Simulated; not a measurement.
Nudged elastic band run: Li24Ca

Input file:

```yaml
crystal:
  lattice:
    - [6.98, 0.0, 0.0]
    - [0.0, 10.47, 0.0]
    - [0.0, 0.0, 18.235]
  atoms:
    - { symbol: Li, position: [0.25, 0.1666667, 0.0548396] }
    - { symbol: Li, position: [0.75, 0.1666667, 0.0548396] }
    - { symbol: Li, position: [0.25, 0.5, 0.0548396] }
    - { symbol: Li, position: [0.75, 0.5, 0.0548396] }
    - { symbol: Li, position: [0.25, 0.8333333, 0.0548396] }
    - { symbol: Li, position: [0.75, 0.8333333, 0.0548396] }
    - { symbol: Li, position: [0.00170359, -0.00756931, 0.15539916] }
    - { symbol: Li, position: [0.5015243, 0.00215988, 0.15361532] }
    - { symbol: Li, position: [-0.00911069, 0.33348872, 0.13786303] }
    - { symbol: Li, position: [0.50735199, 0.33336574, 0.15305684] }
    - { symbol: Li, position: [0.00146721, 0.67409553, 0.15535517] }
    - { symbol: Li, position: [0.50177348, 0.66443918, 0.15364845] }
    - { symbol: Li, position: [0.22272381, 0.18514648, 0.23139596] }
    - { symbol: Li, position: [0.77522496, 0.17744677, 0.23854105] }
    - { symbol: Li, position: [0.22304331, 0.48184952, 0.23157405] }
    - { symbol: Li, position: [0.77536953, 0.48900785, 0.23856993] }
    - { symbol: Li, position: [0.26291704, 0.83306877, 0.25066589] }
    - { symbol: Li, position: [0.74292606, 0.83333341, 0.25021907] }
    - { symbol: Li, position: [0.00795021, 0.00375083, 0.34111229] }
    - { symbol: Li, position: [0.47941707, 0.04885422, 0.31456743] }
    - { symbol: Li, position: [0.01010745, 0.33325719, 0.34693369] }
    - { symbol: Li, position: [0.49905557, 0.33317087, 0.33773079] }
    - { symbol: Li, position: [0.00739964, 0.66295598, 0.34125082] }
    - { symbol: Li, position: [0.48053358, 0.61794193, 0.31509421] }
    - { symbol: Ca, position: [0.60639545, 0.8337914, 0.42474636] }
basis:
  ecutwfc: 420.0
kpoints:
  mp_grid: { grid: [4, 3, 1] }
hamiltonian:
  xc: pbe
scf:
  occupations: { method: gaussian, width: 0.05 }
  lower_state_search: "off"
neb:
  images: 5
  f_tol: 0.03
  initial_path: linear
  max_iterations: 64
  constraints: [{ sites: [0, 1, 2, 3, 4, 5] }]
  final_atoms:
    - { symbol: Li, position: [0.25, 0.1666667, 0.0548396] }
    - { symbol: Li, position: [0.75, 0.1666667, 0.0548396] }
    - { symbol: Li, position: [0.25, 0.5, 0.0548396] }
    - { symbol: Li, position: [0.75, 0.5, 0.0548396] }
    - { symbol: Li, position: [0.25, 0.8333333, 0.0548396] }
    - { symbol: Li, position: [0.75, 0.8333333, 0.0548396] }
    - { symbol: Li, position: [0.00146721, 0.00742886, 0.15535517] }
    - { symbol: Li, position: [0.50177348, -0.00222749, 0.15364845] }
    - { symbol: Li, position: [0.00170359, 0.32576402, 0.15539916] }
    - { symbol: Li, position: [0.5015243, 0.33549321, 0.15361532] }
    - { symbol: Li, position: [-0.00911069, 0.66682205, 0.13786303] }
    - { symbol: Li, position: [0.50735199, 0.66669907, 0.15305684] }
    - { symbol: Li, position: [0.26291704, 0.1664021, 0.25066589] }
    - { symbol: Li, position: [0.74292606, 0.16666674, 0.25021907] }
    - { symbol: Li, position: [0.22272381, 0.51847981, 0.23139596] }
    - { symbol: Li, position: [0.77522496, 0.5107801, 0.23854105] }
    - { symbol: Li, position: [0.22304331, 0.81518285, 0.23157405] }
    - { symbol: Li, position: [0.77536953, 0.82234118, 0.23856993] }
    - { symbol: Li, position: [0.00739964, -0.00371069, 0.34125082] }
    - { symbol: Li, position: [0.48053358, -0.04872474, 0.31509421] }
    - { symbol: Li, position: [0.00795021, 0.33708416, 0.34111229] }
    - { symbol: Li, position: [0.47941707, 0.38218755, 0.31456743] }
    - { symbol: Li, position: [0.01010745, 0.66659052, 0.34693369] }
    - { symbol: Li, position: [0.49905557, 0.6665042, 0.33773079] }
    - { symbol: Ca, position: [0.60639545, 1.16712473, 0.42474636] }
  order_check: true
```

Command:

```bash
$ dft run input.yaml --threads 4 --pin off --max-ram 10240MiB --backend cpu --events-out ev --progress --plain --runs-dir out
```

Output, in part (warnings, iteration lines):

```
NEB end point (image 0): max|allowed force component| = 1.046e-2 eV/Å (the criterion of neb.relax_end_points is 1.000e-2)
NEB end point (image 6): max|allowed force component| = 1.046e-2 eV/Å (the criterion of neb.relax_end_points is 1.000e-2)
NEB iter   1: max|band force component| = 2.301e0 eV/Å  barrier→ = 1.0462 eV  barrier← = 1.0462 eV  Δτ_max = 0.2000 Å  (57 SCF iters)
NEB iter   2: max|band force component| = 1.261e0 eV/Å  barrier→ = 0.4669 eV  barrier← = 0.4669 eV  Δτ_max = 0.2000 Å  (40 SCF iters)
NEB iter   3: max|band force component| = 3.940e-1 eV/Å  barrier→ = 0.1413 eV  barrier← = 0.1413 eV  CI = image 3  Δτ_max = 0.2000 Å  (38 SCF iters)
NEB iter   4: max|band force component| = 1.861e-1 eV/Å  barrier→ = 0.0543 eV  barrier← = 0.0543 eV  CI = image 3  Δτ_max = 0.1997 Å  (38 SCF iters)
NEB iter   5: max|band force component| = 6.891e-2 eV/Å  barrier→ = 0.0202 eV  barrier← = 0.0202 eV  CI = image 3  Δτ_max = 0.0639 Å  (34 SCF iters)
NEB iter   6: max|band force component| = 4.652e-2 eV/Å  barrier→ = 0.0171 eV  barrier← = 0.0171 eV  CI = image 2  Δτ_max = 0.0733 Å  (33 SCF iters)
NEB iter   7: max|band force component| = 1.470e-2 eV/Å  barrier→ = 0.0169 eV  barrier← = 0.0169 eV  CI = image 2  CI's point: of a kind that is not told: the force calls were inconclusive, a negative curvature could not be distinguished from the path's own, the only one lies far off the path, or fixed occupations may fill a level only in part  Δτ_max = 0.0000 Å  (353 SCF iters)
```

The forces met the threshold. Beside the main top the profile has a ripple of under 15 meV (maxima at images 2, 4), which may be a very shallow well or noise. By the program's own check the climbing image is of a kind that is not told: the force calls were inconclusive, a negative curvature could not be distinguished from the path's own, the only one lies far off the path, or fixed occupations may fill a level only in part (lowest curvatures found: -0.03 and 0.02 eV/Å²). Limits of this set-up: coarse k mesh, thin slab, slab without dipole correction.

Final band (atoms are numbered from 1 in the order of the input):

```json
{"image": "0", "path coordinate (Å)": "0.00", "energy (eV)": "0.000", "Li18–Ca25 (Å)": "3.32", "Li24–Ca25 (Å)": "3.14", "Li14–Ca25 (Å)": "5.09"}
{"image": "1", "path coordinate (Å)": "0.92", "energy (eV)": "0.005", "Li18–Ca25 (Å)": "3.30", "Li24–Ca25 (Å)": "3.32", "Li14–Ca25 (Å)": "4.54"}
{"image": "2", "path coordinate (Å)": "1.84", "energy (eV)": "0.017", "Li18–Ca25 (Å)": "3.39", "Li24–Ca25 (Å)": "3.54", "Li14–Ca25 (Å)": "3.98"}
{"image": "3", "path coordinate (Å)": "2.76", "energy (eV)": "0.011", "Li18–Ca25 (Å)": "3.62", "Li24–Ca25 (Å)": "3.75", "Li14–Ca25 (Å)": "3.61"}
{"image": "4", "path coordinate (Å)": "3.67", "energy (eV)": "0.017", "Li18–Ca25 (Å)": "3.99", "Li24–Ca25 (Å)": "4.24", "Li14–Ca25 (Å)": "3.38"}
{"image": "5", "path coordinate (Å)": "4.59", "energy (eV)": "0.005", "Li18–Ca25 (Å)": "4.56", "Li24–Ca25 (Å)": "4.93", "Li14–Ca25 (Å)": "3.30"}
{"image": "6", "path coordinate (Å)": "5.51", "energy (eV)": "0.000", "Li18–Ca25 (Å)": "5.09", "Li24–Ca25 (Å)": "5.52", "Li14–Ca25 (Å)": "3.32"}
```

Time of the run: 13 min on 4 threads of Intel(R) Xeon(R) Platinum 8375C CPU @ 2.90GHz (Ice Lake) (shared host), peak memory 5.9 GiB.
